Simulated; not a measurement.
The same substitution along the group F, Cl, Br.

Computed with an electronic-structure code on PBE0-D4/def2-TZVP structures; ΔE is electronic, products minus reactants. CBS: MP2 limit from def2 TZ/QZ plus the TZ coupled-cluster correction, frozen cores. DFT in def2-TZVPP. For Br, Ga, Mg outer-core shells are correlated without core-valence functions, which leaves a few kJ/mol of doubt a bond. Scalar relativity is left out up to krypton. One conformer a species, not always the lowest.

```json
{"reaction": "`[CH3][Ga]([F])[F]` + `[SiH3][O][Mg][SH]` → `C[S][Mg][O][SiH3]` + `[F][GaH][F]`", "CCSD(T)/CBS(def2) (eV)": "0.85"}
{"reaction": "`[CH3][Ga]([Cl])[Cl]` + `[SiH3][O][Mg][SH]` → `C[S][Mg][O][SiH3]` + `[Cl][GaH][Cl]`", "CCSD(T)/CBS(def2) (eV)": "0.84"}
{"reaction": "`[CH3][Ga]([Br])[Br]` + `[SiH3][O][Mg][SH]` → `C[S][Mg][O][SiH3]` + `[Br][GaH][Br]`", "CCSD(T)/CBS(def2) (eV)": "?"}
```

**Question.** Fill in the missing values. (An estimate is asked.)

**Answer.** The program gave: `[CH3][Ga]([Br])[Br]` + `[SiH3][O][Mg][SH]` → `C[S][Mg][O][SiH3]` + `[Br][GaH][Br]`: +0.84 eV.

Largest T1 diagnostic: 0.015, for `[F][GaH][F]`.

Wall times of runs on species here: PBE0-D4/def2-TZVP vibrational analysis (8 runs), 9 s to 2.4 min each. They ran on 2 to 4 threads of various AMD EPYC and Arm Neoverse processors (where recorded), plus one NVIDIA H100 GPU for one of the runs. Some shared hosts and GPUs; development build.
